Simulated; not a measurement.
Two isomers of CH4F2O2Si: A = `O[C@@H](F)[Si@H](O)F`, B = `O[Si](O)(F)CF`.

Program: an electronic-structure code. Geometries: PBE0-D4/def2-TZVP. ΔE: electronic, gas phase. CCSD(T)/CBS is the MP2 limit (def2-TZVPP, def2-QZVPP) plus CCSD(T) − MP2 in def2-TZVPP, frozen cores. DFT in def2-TZVPP. B3LYP here is the variant with VWN-RPA as its local correlation; programs differ in this. One conformer a species, not always the lowest.

A:

Z-matrix (Å, degrees):
```
C
F 1 1.394
Si 1 1.902 2 108.8
O 1 1.383 2 110.3 3 122.4
H 1 1.094 2 106.6 3 -122.8
O 3 1.626 1 111.0 2 -163.6
F 3 1.603 1 102.6 2 78.0
H 3 1.472 1 115.7 2 -40.8
H 4 0.965 1 108.9 2 -71.7
H 6 0.959 3 119.1 1 -46.7
```

B:

Z-matrix (Å, degrees):
```
Si
O 1 1.627
F 1 1.593 2 108.1
O 1 1.620 2 109.1 3 -121.5
C 1 1.871 2 113.7 3 119.6
H 2 0.958 1 118.5 3 -44.6
H 4 0.958 1 119.4 2 39.9
F 5 1.395 1 109.0 2 -56.0
H 5 1.094 1 112.1 2 -175.9
H 5 1.094 1 111.2 2 63.3
```

Task: Which isomer does CCSD(T)/CBS put lower? Give the gap. (Best estimate.)

Result: The calculation gave: B, by 42.7 kcal/mol.

Task: Give E(B) − E(A) in kcal/mol with HF/def2-TZVPP, B3LYP-D4, B3LYP, MP2/def2-TZVPP, ωB97M-V, PBE0-D4, PBE-D4. (Best estimate.)

Result: the program gave: HF/def2-TZVPP -44.7, B3LYP-D4 -41.1, B3LYP -40.9, MP2/def2-TZVPP -43.3, ωB97M-V -41.4, PBE0-D4 -40.1, PBE-D4 -37.7. None reverses the order clearly.

Largest T1 diagnostic: 0.012.

In def2-TZVPP, CCSD(T) changes the Hartree–Fock value by +2.7 kcal/mol (the triples alone add +0.8 kcal/mol) and MP2 changes it by +1.4 kcal/mol. From PBE to PBE0 (25 % exact exchange), in def2-TZVPP and without D4, E(B) − E(A) moves by −2.5 kcal/mol.

Wall times of runs on species here (10 atoms): PBE-D4/def2-TZVPP single point (2 runs), 2.5 to 2.9 s each; B3LYP-D4/def2-TZVPP single point (2 runs), 4.7 to 6 s each; B97M-V/def2-TZVPP single point, 5.5 s; MP2/def2-QZVPP single point (2 runs), 22 to 33 s each; PBE0-D4/def2-TZVP relaxation (2 runs), 35 to 61 s each; CCSD(T)/def2-TZVPP single point (2 runs), 4.1 to 5.5 min each. They ran on 4 threads of Arm Neoverse V1 (where recorded). Some hosts were shared, and the program was a development build.
